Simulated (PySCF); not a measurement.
Calculation: PBE-D3(BJ)/def2-TZVP // r2SCAN-D4/def2-TZVP run with PySCF. Gas-phase values, no solvent. One relaxed conformer stands for a flexible species; it need not be the lowest. Excitations are Tamm–Dancoff values on a coarser integration grid. The basis has no diffuse functions, so Rydberg states are missing or too high.

Reference species (SMILES): `C=CCN` (neutral, multiplicity 1).

The S1–T1 gap (TDA) is 0.35 eV and the HOMO is -5.58 eV.

Changed species: `C=C(C)N`.

**Question.** What does the change do to the S1–T1 gap (TDA) and HOMO?

**Answer.** the S1–T1 gap (TDA) rises by 0.61 eV, to 0.96 eV; the HOMO rises by 0.82 eV, to -4.76 eV.
